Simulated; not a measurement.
Ne4+, configuration [He] 2s2 2p2. Calculated with a radial shooting solver on a logarithmic mesh with Libxc functionals: scalar-relativistic Kohn-Sham, MS2 meta-GGA, spin-polarised, spherical densities, finite nucleus; open shells are filled with parallel spins first; meta-GGA in the generalised Kohn-Sham scheme; Fermi nuclear charge, rms radius 3.0055 fm.

Local quantities along the radius. ELF = 1/(1 + alpha^2) is the electron localisation function; alpha = (tau - tau_W)/tau_unif compares the Pauli kinetic energy density with that of the uniform gas (summed over spins). tau is taken from the large components.

```
   r/bohr * ELF (the largest magnitude, 1, reaches the edge; | marks zero)
  0.00914 |                                                      *
  0.01116 |                                                      *
  0.01353 |                                                      *
  0.01652 |                                                      *
  0.02018 |                                                      *
  0.02465 |                                                      *
   0.0301 |                                                      *
  0.03677 |                                                      *
  0.04491 |                                                      *
  0.05485 |                                                      *
    0.067 |                                                      *
  0.08118 |                                                      *
  0.09915 |                                                      *
   0.1211 |                                                      *
   0.1479 |                                                    *
   0.1807 |                                             *
   0.2207 |                        *
   0.2695 |        *
   0.3292 |      *
   0.4021 |                 *
   0.4872 |                                    *
    0.595 |                                              *
   0.7268 |                                                *
   0.8877 |                                                *
    1.084 |                                             *
    1.324 |                                   *
    1.617 |                *
    1.976 |  *
    2.413 *
```

On this mesh the ELF has minima near r = 0.30 bohr, which separate the shells, and maxima near 0.81 (0.90).

The calculation behind this took 0.09 s of wall time on one thread (processor not recorded).
